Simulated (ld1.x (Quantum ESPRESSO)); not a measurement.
# radon (Rn) TM: all-electron and pseudo phase curves

ld1.x (Quantum ESPRESSO) 7.5 input, shortened:

```
&input
   title='Rn', zed=86., rel=1, dft='PBE', iswitch=3,
   config='[Xe] 4f14 5d10 6s2 6p5.5'
 /
 &inputp
   pseudotype=2, tm=.true., lloc=1,
   nlcc=.true., new_core_ps=.true., rcore=0.80
 /
3
6S  1  0   2.00   0.00  1.60  1.60  0.0
5D  3  2  10.00   0.00  1.25  1.25  0.0
6P  2  1   5.50   0.00  1.90  1.90  0.0
 &test
   configts(1)='5d10 6s2 6p5.5'
 /
```

The phase is arctan(r·u′/u) with u = r·R(r), unwrapped; energies in Ry, scanned from -6 to 5 Ry. A pole is an energy at which the radial function vanishes at the test radius. The pseudo phase is shifted by a multiple of π to meet the all-electron one at the reference energy, and phase errors are pseudo minus all-electron; the curves can meet again beyond the range given. Levels narrower than the energy grid can be missing from the lists of poles.

Task: For each channel, where are the poles, and over which energies does the pseudopotential scatter like the atom?

Result:

```tsv
channel	radius (bohr)	reference energy (Ry)	poles, all-electron	poles, pseudo	unbroken range about the reference energy with phases within 0.05 rad	phase error 1 Ry above the reference energy (rad)
s	2.04	-1.93	0.84	0.59	below 1.8	-0.005
p	2.04	-0.86	3.73	3.13	below 4.2	-0.010
d	2.04	-3.73	-3.44	-3.43	below -0.7	+0.013
```

Phases in the p channel:

```json
{"E (Ry)": "-6.00", "all-electron": "1.332", "pseudo": "1.324"}
{"E (Ry)": "-5.74", "all-electron": "1.323", "pseudo": "1.315"}
{"E (Ry)": "-5.48", "all-electron": "1.314", "pseudo": "1.307"}
{"E (Ry)": "-5.22", "all-electron": "1.304", "pseudo": "1.297"}
{"E (Ry)": "-4.96", "all-electron": "1.293", "pseudo": "1.286"}
{"E (Ry)": "-4.70", "all-electron": "1.281", "pseudo": "1.274"}
{"E (Ry)": "-4.44", "all-electron": "1.267", "pseudo": "1.260"}
{"E (Ry)": "-4.18", "all-electron": "1.251", "pseudo": "1.244"}
{"E (Ry)": "-3.92", "all-electron": "1.233", "pseudo": "1.226"}
{"E (Ry)": "-3.66", "all-electron": "1.212", "pseudo": "1.205"}
{"E (Ry)": "-3.40", "all-electron": "1.188", "pseudo": "1.181"}
{"E (Ry)": "-3.14", "all-electron": "1.159", "pseudo": "1.152"}
{"E (Ry)": "-2.88", "all-electron": "1.123", "pseudo": "1.116"}
{"E (Ry)": "-2.62", "all-electron": "1.080", "pseudo": "1.073"}
{"E (Ry)": "-2.36", "all-electron": "1.025", "pseudo": "1.018"}
{"E (Ry)": "-2.10", "all-electron": "0.953", "pseudo": "0.947"}
{"E (Ry)": "-1.84", "all-electron": "0.857", "pseudo": "0.852"}
{"E (Ry)": "-1.58", "all-electron": "0.725", "pseudo": "0.721"}
{"E (Ry)": "-1.32", "all-electron": "0.538", "pseudo": "0.536"}
{"E (Ry)": "-1.06", "all-electron": "0.280", "pseudo": "0.279"}
{"E (Ry)": "-0.80", "all-electron": "-0.049", "pseudo": "-0.049"}
{"E (Ry)": "-0.54", "all-electron": "-0.393", "pseudo": "-0.395"}
{"E (Ry)": "-0.28", "all-electron": "-0.685", "pseudo": "-0.691"}
{"E (Ry)": "-0.02", "all-electron": "-0.901", "pseudo": "-0.909"}
{"E (Ry)": "0.24", "all-electron": "-1.054", "pseudo": "-1.065"}
{"E (Ry)": "0.50", "all-electron": "-1.164", "pseudo": "-1.177"}
{"E (Ry)": "0.76", "all-electron": "-1.246", "pseudo": "-1.261"}
{"E (Ry)": "1.02", "all-electron": "-1.308", "pseudo": "-1.324"}
{"E (Ry)": "1.28", "all-electron": "-1.357", "pseudo": "-1.375"}
{"E (Ry)": "1.54", "all-electron": "-1.397", "pseudo": "-1.416"}
{"E (Ry)": "1.80", "all-electron": "-1.429", "pseudo": "-1.450"}
{"E (Ry)": "2.06", "all-electron": "-1.457", "pseudo": "-1.480"}
{"E (Ry)": "2.32", "all-electron": "-1.481", "pseudo": "-1.505"}
{"E (Ry)": "2.58", "all-electron": "-1.501", "pseudo": "-1.528"}
{"E (Ry)": "2.84", "all-electron": "-1.520", "pseudo": "-1.549"}
{"E (Ry)": "3.10", "all-electron": "-1.536", "pseudo": "-1.568"}
{"E (Ry)": "3.36", "all-electron": "-1.551", "pseudo": "-1.587"}
{"E (Ry)": "3.62", "all-electron": "-1.565", "pseudo": "-1.605"}
{"E (Ry)": "3.88", "all-electron": "-1.578", "pseudo": "-1.622"}
{"E (Ry)": "4.14", "all-electron": "-1.591", "pseudo": "-1.639"}
{"E (Ry)": "4.40", "all-electron": "-1.602", "pseudo": "-1.658"}
{"E (Ry)": "4.66", "all-electron": "-1.613", "pseudo": "-1.677"}
{"E (Ry)": "4.92", "all-electron": "-1.625", "pseudo": "-1.697"}
```

The run behind this took 1.7 s of wall time on one thread (processor not recorded).
